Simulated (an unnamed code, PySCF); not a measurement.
C4H10GeO (SMILES C=[CH][GeH2][O]CC), singlet, at a GFN2-xTB geometry. Base run: CASSCF(2,4)/STO-3G (PySCF).

Input for PySCF:
```python
from pyscf import gto, scf, mcscf
import numpy

mol = gto.M(
    atom='''
Ge    0.436801    0.084127   -0.654540
C     1.913003    0.349202    0.586036
C     3.177331    0.053884    0.334005
O    -0.901035   -0.166215    0.453501
C    -2.260164   -0.328722    0.108483
C    -3.103962   -0.197773    1.367357
H     0.596478   -1.114574   -1.570859
H     0.088238    1.268067   -1.540247
H     1.638851    0.756380    1.551106
H     3.483370   -0.357977   -0.614831
H     3.962965    0.210275    1.058359
H    -2.563847    0.428756   -0.625836
H    -2.414527   -1.316340   -0.344041
H    -2.801473   -0.947876    2.093348
H    -4.155063   -0.334270    1.127104
H    -2.961583    0.785664    1.807884
''',
    basis='sto-3g',
    charge=0,
    spin=0,
    verbose=4,
)

mf = scf.RHF(mol)
mf.kernel()
mc = mcscf.CASSCF(mf, 4, 2)
mc.fix_spin_(ss=0.0)
mc.kernel()
occ = numpy.linalg.eigvalsh(mc.fcisolver.make_rdm1(mc.ci, mc.ncas, mc.nelecas))[::-1]
ss = mc.fcisolver.spin_square(mc.ci, mc.ncas, mc.nelecas)[0]
print('natural occupations', occ.round(4), ' <S^2>', round(ss, 4))
```

Programs used: unnamed code, PySCF; a row that names a program was run with it.

The base run was repeated with changes; each row names its change, and settings that it needs were set with it.

| change | ΔE vs base (mEh) | natural occupations | <S^2> of the state |
|---|---|---|---|
| base | 0.000 | 1.88 0.11 0.00 0.00 | 0.00 |
| code = unnamed; correction = SC-NEVPT2, all electrons | ? | - | - |
| active space = 8 electrons, 7 orbitals | ? | ? | 0.00 |
| active space = 6 electrons, 4 orbitals | 0.612 | 2.00 2.00 1.88 0.12 | 0.00 |
| fix_spin_ = off | 0.000 | 1.88 0.11 0.00 0.00 | 0.00 |
| orbitals = fixed (CASCI) | 42.079 | 2.00 0.00 0.00 0.00 | 0.00 |
| active space = 8 electrons, 6 orbitals | -13.964 | 2.00 2.00 1.98 1.88 0.12 0.02 | 0.00 |
| solver = newton | ? | ? | 0.00 |
| start = MP2 natural orbitals | 0.122 | 1.88 0.11 0.00 0.00 | 0.00 |
| active space = 6 electrons, 5 orbitals | -13.642 | 2.00 1.98 1.88 0.12 0.02 | 0.00 |
| code = unnamed | 0.028 | - | - |

Complete the blanks.


- code = unnamed; correction = SC-NEVPT2, all electrons, ΔE vs base (mEh): -260.5
- active space = 8 electrons, 7 orbitals, ΔE vs base (mEh): -31.194
- active space = 8 electrons, 7 orbitals, natural occupations: 2.00 1.98 1.98 1.88 0.12 0.02 0.02
- solver = newton, ΔE vs base (mEh): 28.378
- solver = newton, natural occupations: 1.98 0.02 0.00 0.00

Active orbitals are taken around the Fermi level unless the row says otherwise; CASSCF can end in different local minima, and two programs can end on different orbitals. State-averaged rows give the lowest state.
